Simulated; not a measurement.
Reactions of `OC1(O)BC1`.

Calculated with an electronic-structure code (gas phase, PBE0-D4/def2-TZVP geometries, no zero-point term in ΔE). CCSD(T)/CBS is the MP2 limit (def2-TZVPP, def2-QZVPP) plus CCSD(T) − MP2 in def2-TZVPP, frozen cores. This one scheme is used for every species, atoms too. No spin–orbit coupling; open shells (•) take unrestricted orbitals. Spin–orbit coupling would lower the free atoms: a little for B, C, O. Each species was taken in one conformer, which may not be the lowest.

| reaction | CCSD/CBS(def2) (kJ/mol) |
| --- | --- |
| `OC1(O)BC1` + H–F → `OC1(F)BC1` + H₂O | 10 |
| `OC1(O)BC1` → B• + 2 C• + 5 H• + 2 O• | 3802 |
| `OC1(O)BC1` + H₂ → `OC1BC1` + H₂O | -78 |
| `OC1(O)BC1` + CH₃OH → `COC1(O)BC1` + H₂O | -16 |

Give the CCSD(T)/CBS values in the same order. (Estimate.)

The calculation gave: 11, 3871, -73, -18 kJ/mol.

Largest T1 diagnostic: 0.014, for B•.

Wall-clock times of runs on species here: CCSD(T)/def2-TZVPP single point (8 runs), 0.1 s to 6.8 min each. They ran on 2 to 4 threads of various AMD EPYC and Arm Neoverse processors (where recorded). Some shared hosts; development build.
